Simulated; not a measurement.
All-electron atom: Sr in [Kr] 5s2 (the NIST ground configuration).

Method: scalar-relativistic Kohn-Sham, PBE, spin-unpolarised, spherical densities, point nucleus; computed with a radial shooting solver on a logarithmic mesh with Libxc functionals.

Energy parts (eV):
total: -86518.409
kinetic: 88723.529
electron-nucleus: -208362.352
Hartree: 35975.430
exchange-correlation: -2855.016

Orbitals (lengths in bohr, moments of r in powers of bohr; r(90%) holds 90 % of the orbital's charge):
orbital  occ.  eigenvalue (eV)       <r^4>      <r>  r(90%)
1s          2        -15937.42  0.00001103  0.03916  0.0701
2s          2        -2158.028    0.002122   0.1725   0.267
2p          6        -1917.491    0.001528   0.1504   0.245
3s          2        -333.7796      0.1212   0.4920   0.730
3p          6        -256.1535      0.1400   0.4985   0.757
3d         10        -128.0152      0.1873   0.4983   0.808
4s          2         -40.9004       6.794    1.357    1.99
4p          6         -22.8221       13.31    1.567    2.35
5s          2          -3.5262       731.4    4.333    6.43

The highest occupied level is 5s at -3.526 eV. The density falls to 0.001 e/bohr^3 at r = 5.26 bohr. Summed over all electrons, <r^2> = 69.56 bohr^2, which gives a Langevin (diamagnetic) susceptibility term of -55.1 x 10^-6 cm^3/mol.

Timing: the calculation behind this took 0.11 s on one thread (processor not recorded).
